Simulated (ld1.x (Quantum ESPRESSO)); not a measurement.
Building the PAW potential for Pt (BP86, scalar-relativistic).

```json
{
 "Element": "Pt (Z = 78)",
 "Generator": "ld1.x (Quantum ESPRESSO) 7.5",
 "Type": "PAW",
 "Functional": "BP86",
 "Relativity": "scalar-relativistic",
 "Frozen core": "[Kr] 4d10 4f14",
 "Valence charge": "18",
 "Reference configuration": "5s2 5p6 5d10 6s0 6p0",
 "Partial waves": "5s (bound): rcut 1.50, rcutus 1.90 bohr; 6s (bound, empty): rcut 1.50, rcutus 1.90 bohr; 5p (bound): rcut 1.80, rcutus 2.10 bohr; 6p (bound, empty): rcut 1.80, rcutus 2.10 bohr; 5d (bound): rcut 1.65, rcutus 1.80 bohr; 5d channel at 0.65 Ry: rcut 1.65, rcutus 1.80 bohr",
 "Local potential": "all-electron potential smoothed inside 1.40 bohr (lloc = -2)",
 "Core correction": "Bessel-smoothed model core inside 1.25 bohr",
 "Augmentation charge": "BESSEL, radius 1.20 bohr"
}
```

Task: Does the generator finish with these settings?

Result: Yes, a potential is produced and its reference levels are reproduced.

Task: Is the overlap operator S = 1 + Σ q|β⟩⟨β| positive definite (Bessel basis up to 400 Ry)?

Result: No: its lowest eigenvalue is -0.374, in the p channel, so the generalised eigenproblem breaks down once the basis is large enough.

Test run stopped at test 1 of 7 (negative rho).

The ghost test of this file was not conclusive. Its overlap operator is not positive definite in a basis up to 400 Ry (lowest eigenvalue p -0.37), so the file is unfit for use: the generalised eigenproblem breaks down once the basis is large enough, and its test numbers describe a broken file.

Cost: the calculation behind this took 1.5 s of wall time on one thread (processor not recorded).
